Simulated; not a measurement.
All-electron atom: Pa I in [Rn] 5f2 6d1 7s2.

Calculated with a radial shooting solver on a logarithmic mesh with Libxc functionals: scalar-relativistic Kohn-Sham, r2SCAN, spin-polarised, spherical densities, finite nucleus; open shells are filled with parallel spins first (spin-orbit coupling, left out, can overturn this in heavy ions); meta-GGA in the generalised Kohn-Sham scheme; Fermi nuclear charge, rms radius 5.6995 fm.

Energy parts (hartree):
part                       energy
total                 -27193.8328
kinetic                31802.0708
electron-nucleus      -68677.5441
Hartree                10144.6176
exchange-correlation    -462.9772

Orbitals (lengths in bohr, moments of r in powers of bohr; r(90%) holds 90 % of the orbital's charge):
| orbital | occ. | eigenvalue (hartree) | <r^4> | r(90%) | <1/r> | <r^2> |
|---|---|---|---|---|---|---|
| 1s up | 1 | -4153.310 | 2.079e-07 | 0.0257 | 120.2 | 0.0002702 |
| 1s down | 1 | -4153.310 | 2.079e-07 | 0.0257 | 120.2 | 0.0002702 |
| 2s up | 1 | -774.6705 | 0.00002861 | 0.0910 | 28.35 | 0.004040 |
| 2s down | 1 | -774.6701 | 0.00002861 | 0.0910 | 28.35 | 0.004040 |
| 2p up | 3 | -646.2476 | 0.00002577 | 0.0885 | 23.82 | 0.003592 |
| 2p down | 3 | -646.2472 | 0.00002577 | 0.0885 | 23.82 | 0.003592 |
| 3s up | 1 | -195.3764 | 0.001008 | 0.221 | 10.47 | 0.02584 |
| 3s down | 1 | -195.3685 | 0.001008 | 0.221 | 10.47 | 0.02584 |
| 3p up | 3 | -159.4887 | 0.001194 | 0.231 | 9.190 | 0.02761 |
| 3p down | 3 | -159.4806 | 0.001194 | 0.231 | 9.191 | 0.02761 |
| 3d up | 5 | -127.6643 | 0.0009232 | 0.217 | 8.528 | 0.02300 |
| 3d down | 5 | -127.6579 | 0.0009231 | 0.217 | 8.528 | 0.02300 |
| 4s up | 1 | -49.72392 | 0.02050 | 0.466 | 4.558 | 0.1197 |
| 4s down | 1 | -49.71954 | 0.02050 | 0.466 | 4.558 | 0.1197 |
| 4p up | 3 | -37.95059 | 0.02829 | 0.506 | 4.027 | 0.1392 |
| 4p down | 3 | -37.94751 | 0.02829 | 0.506 | 4.027 | 0.1392 |
| 4d up | 5 | -25.83133 | 0.03588 | 0.538 | 3.635 | 0.1525 |
| 4d down | 5 | -25.82764 | 0.03587 | 0.538 | 3.635 | 0.1525 |
| 4f up | 7 | -12.94209 | 0.04269 | 0.562 | 3.285 | 0.1540 |
| 4f down | 7 | -12.93490 | 0.04262 | 0.562 | 3.285 | 0.1540 |
| 5s up | 1 | -10.99269 | 0.3843 | 0.966 | 2.033 | 0.5233 |
| 5s down | 1 | -10.96753 | 0.3824 | 0.965 | 2.036 | 0.5220 |
| 5p up | 3 | -7.39429 | 0.6312 | 1.09 | 1.759 | 0.6640 |
| 5p down | 3 | -7.35846 | 0.6274 | 1.09 | 1.763 | 0.6619 |
| 5d up | 5 | -3.50992 | 1.336 | 1.32 | 1.455 | 0.9368 |
| 5d down | 5 | -3.46198 | 1.329 | 1.32 | 1.459 | 0.9333 |
| 5f up | 2 | -0.09933 | 30.19 | 2.67 | 0.8549 | 3.313 |
| 5f down | 0 | -0.03909 | 39.81 | 2.74 | 0.8500 | 3.540 |
| 6s up | 1 | -1.73950 | 9.529 | 2.16 | 0.8673 | 2.573 |
| 6s down | 1 | -1.68763 | 9.627 | 2.16 | 0.8646 | 2.585 |
| 6p up | 3 | -0.87201 | 23.14 | 2.69 | 0.6923 | 3.917 |
| 6p down | 3 | -0.82228 | 23.51 | 2.70 | 0.6912 | 3.932 |
| 6d up | 1 | -0.10052 | 293.4 | 5.08 | 0.4019 | 12.41 |
| 6d down | 0 | -0.05850 | 440.6 | 5.68 | 0.3761 | 14.91 |
| 7s up | 1 | -0.16519 | 530.4 | 5.92 | 0.3079 | 18.69 |
| 7s down | 1 | -0.14142 | 711.7 | 6.39 | 0.2855 | 21.49 |
| 7p up | 0 | -0.04182 | 2589 | 8.75 | 0.2132 | 39.31 |
| 7p down | 0 | -0.03035 | 2079 | 8.30 | 0.2116 | 37.09 |

The highest occupied level is 5f up at -2.703 eV. The density falls to 0.001 e/bohr^3 at r = 5.45 bohr.

Timing: the run behind this took 0.5 s (wall time) on one thread (processor not recorded).
